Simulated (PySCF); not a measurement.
Compound: C7H8NP.
Geometry (GFN2-xTB, Å), atoms numbered from 1 in this order:
```
atom  x, y, z in Å
C1     4.2109    0.4103    0.7527
C2     3.0894    0.0175    0.5746
C3     1.7846   -0.4634    0.3800
C4     0.7889    0.2401   -0.2516
N5    -0.3789   -0.4340   -0.3317
C6    -1.5871    0.1283   -0.8820
C7    -2.3919    0.8615    0.1897
C8    -0.3210   -1.6579    0.2424
P9     1.2073   -2.0612    0.9090
H10    5.1881    0.7586    0.9049
H11    0.8709    1.2278   -0.6706
H12   -1.3150    0.8200   -1.6842
H13   -2.1855   -0.6812   -1.3096
H14   -1.8055    1.6736    0.6134
H15   -3.3004    1.2727   -0.2415
H16   -2.6621    0.1783    0.9916
H17   -1.1998   -2.2791    0.2352
```

The closed-shell ground state was solved at several levels (PySCF, density fitting, gas phase, non-relativistic).

```tsv
level	basis functions	HOMO (eV)	LUMO (eV)	gap (eV)	dipole (D)
PBE0/def2-SVPD	248	-6.45	-0.52	5.93	4.57
PBE0/pcSseg-1	200	-6.44	-0.50	5.94	4.61
```

What might wB97X-D/def2-SVPD (248 basis functions) give for the same quantities?

HOMO -8.18 eV, LUMO 1.17 eV, gap 9.35 eV, dipole 4.61 D.

How far do the dipole and the HOMO energy spread over the levels?

The dipole runs from 4.57 to 4.61 D (mean 4.59 D) and the HOMO from -8.18 to -6.44 eV.

One conformer stands for the species.

Wall time of the runs with 17 atoms in the input: PBE0/pcSseg-1 NMR shielding, 31 s on one thread of Arm Neoverse V1; TDDFT wB97X-D/def2-SVPD, 44 s on one thread of Intel Xeon 6975P-C; TDDFT PBE0/def2-SVPD, 49 s on one thread of Arm Neoverse V1. This isn't a like-for-like benchmark. The hosts were shared with other jobs.
